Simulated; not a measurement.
Program: an electronic-structure code. Geometries: PBE0-D4/def2-TZVP. ΔE: electronic, gas phase. CCSD(T)/CBS adds triple-zeta CCSD(T) − MP2 to the extrapolated MP2 energy (def2 sets, frozen cores). This one scheme is used for every species. Functionals use def2-TZVPP. B3LYP here is the variant with VWN-RPA as its local correlation; programs differ in this. HSE06 is defined as in plane-wave codes. For Se outer-core shells are correlated without core-valence functions, which leaves a few kJ/mol of doubt a bond. Scalar relativity is left out up to krypton. One conformer a species, not always the lowest.

Reaction (ligand exchange at the Al–C bond): `[NH2][AlH][CH2][SiH3]` + H₂Se → `[NH2][AlH][SeH]` + `C[SiH3]`

```
             level  ΔE (kJ/mol)  difference from CCSD(T)/CBS
            PBE-D4       -107.3                          4.3
         revPBE-D4       -106.3                          5.3
         r2SCAN-D4       -111.6                          0.0
            B97M-V       -105.2                          6.4
           PBE0-D4       -110.8                          0.8
          B3LYP-D4       -108.6                          3.0
        r2SCANh-D4       -112.4                         -0.8
        r2SCAN0-D4       -113.7                         -2.1
          HSE06-D4       -111.0                          0.6
      CAM-B3LYP-D4       -107.9                          3.7
           ωB97X-V       -109.0                          2.6
           ωB97M-V       -107.4                          4.2
            B2PLYP       -113.1                         -1.5
          PBE-QIDH       -114.6                         -3.0
               PBE       -110.2                          1.4
            revPBE       -112.5                         -0.9
              BLYP       -110.9                          0.7
            r2SCAN       -112.7                         -1.1
             B3LYP       -113.1                         -1.5
           r2SCANh       -113.6                         -2.0
           r2SCAN0       -114.9                         -3.3
             HSE06       -113.6                         -2.0
         CAM-B3LYP       -110.7                          0.9
           LC-ωPBE       -110.6                          1.0
RPA@PBE/def2-TZVPP       -104.4                          7.2
       HF/def2-SVP       -119.8                         -8.2
      MP2/def2-SVP       -110.7                          0.9
     CCSD/def2-SVP       -107.7                          3.9
  CCSD(T)/def2-SVP       -106.3                          5.3
     HF/def2-TZVPP       -123.2                        -11.6
    MP2/def2-TZVPP       -112.8                         -1.2
SCS-MP2/def2-TZVPP       -112.2                         -0.6
   CCSD/def2-TZVPP       -110.5                          1.1
CCSD(T)/def2-TZVPP       -109.0                          2.6
     HF/def2-QZVPP       -122.1                        -10.5
    MP2/def2-QZVPP       -113.9                         -2.3
SCS-MP2/def2-QZVPP       -113.2                         -1.6
      HF/CBS(def2)       -122.0                        -10.4
     MP2/CBS(def2)       -115.4                         -3.8
    CCSD/CBS(def2)       -113.1                         -1.5
       CCSD(T)/CBS       -111.6                            0
```

Largest T1 diagnostic among the species: 0.011.

At CCSD(T), def2-SVP lies +5.3 kJ/mol from the extrapolated value and def2-TZVPP +2.6 kJ/mol. Leaving LDA and LC-ωPBE aside and taking each functional with its dispersion term where it has one, the values spread over 9.4 kJ/mol, from PBE-QIDH to B97M-V. LDA lies +6.2 kJ/mol from PBE without D4. From PBE to PBE0 (25 % exact exchange), in def2-TZVPP and without D4, ΔE moves by −3.2 kJ/mol.

CCSD(T)/CBS has its own doubt, a few kJ/mol and more with outer-core shells, so smaller differences from it don't rank the levels.

Wall times of runs on species here (3 to 12 atoms): revPBE-D4/def2-TZVPP single point (4 runs), 0.45 to 2 s each; LC-wPBE/def2-TZVPP single point (4 runs), 0.72 to 3.5 s each; r2SCAN-D4/def2-TZVPP single point (4 runs), 1.3 to 4.2 s each; B97M-V/def2-TZVPP single point (4 runs), 2.3 to 7 s each; PBE0-D4/def2-TZVP relaxation (4 runs), 2.9 s to 1.9 min each; PBE0-D4/def2-TZVP vibrational analysis (4 runs), 4.5 s to 2.4 min each. They ran on 2 to 4 threads of various AMD EPYC and Arm Neoverse processors. The hosts were shared with other jobs. The program was a development build.
